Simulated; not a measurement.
Reactions of CH7NSSi2, SMILES `[SiH3][SiH]1NCS1`.

Computed with an electronic-structure code on PBE0-D4/def2-TZVP structures; ΔE is electronic, products minus reactants. CCSD(T)/CBS is the MP2 limit (def2-TZVPP, def2-QZVPP) plus CCSD(T) − MP2 in def2-TZVPP, frozen cores. This one scheme is used for every species. For Ga, Ge, Se outer-core shells are correlated without core-valence functions, which leaves a few kJ/mol of doubt a bond. Scalar relativity is left out up to krypton. Each species was taken in one conformer, which may not be the lowest.

```json
{"reaction": "`[SiH3][SiH]1NCS1` + `CCS` → `CCS[SiH3]` + `C1N[SiH2]S1`", "HF/CBS(def2) (kJ/mol)": "-65", "CCSD(T)/CBS(def2) (kJ/mol)": "-56"}
{"reaction": "`[SiH3][SiH]1NCS1` + `[SiH3][GaH][SH]` → `[SiH3][S][GaH][SiH3]` + `C1N[SiH2]S1`", "HF/CBS(def2) (kJ/mol)": "-72", "CCSD(T)/CBS(def2) (kJ/mol)": "-62"}
{"reaction": "`[SiH3][SiH]1NCS1` + `N[SiH2][SeH]` → `[SiH3]N[SiH2][SeH]` + `C1N[SiH2]S1`", "HF/CBS(def2) (kJ/mol)": "-73", "CCSD(T)/CBS(def2) (kJ/mol)": "-56"}
{"reaction": "`[SiH3][SiH]1NCS1` + `C=N[SiH](N)O` → `C=N[SiH](N)[SiH3]` + `O[SiH]1NCS1`", "HF/CBS(def2) (kJ/mol)": "-7", "CCSD(T)/CBS(def2) (kJ/mol)": "-11"}
{"reaction": "`[SiH3][SiH]1NCS1` + `N[CH2][GeH3]` → `[SiH3]N[CH2][GeH3]` + `C1N[SiH2]S1`", "HF/CBS(def2) (kJ/mol)": "-64", "CCSD(T)/CBS(def2) (kJ/mol)": "-46"}
{"reaction": "`[SiH3][SiH]1NCS1` + `[NH2][GaH][OH]` → `[NH2][GaH][O][SiH3]` + `C1N[SiH2]S1`", "HF/CBS(def2) (kJ/mol)": "-142", "CCSD(T)/CBS(def2) (kJ/mol)": "-106"}
{"reaction": "`[SiH3][SiH]1NCS1` + `C=CNC` → `C=CN(C)[SiH3]` + `C1N[SiH2]S1`", "HF/CBS(def2) (kJ/mol)": "-65", "CCSD(T)/CBS(def2) (kJ/mol)": "-58"}
```

Largest T1 diagnostic: 0.014, for `[NH2][GaH][OH]`.

Wall-clock times of runs on species here (7 to 14 atoms): PBE0-D4/def2-TZVPP single point (17 runs), 1.6 to 7.5 s each on 2 to 4 threads; CCSD(T)/def2-QZVPP single point, 26 s on one NVIDIA H100 GPU, with 2 threads; PBE0-D4/def2-TZVP relaxation (17 runs), 11 to 98 s each on 2 to 4 threads; PBE0-D4/def2-TZVP vibrational analysis (12 runs), 50 s to 6.6 min each on 2 to 4 threads. They ran on various Arm Neoverse and Intel Xeon processors (where recorded). Some hosts and some GPUs were shared with other jobs. The program was a development build.
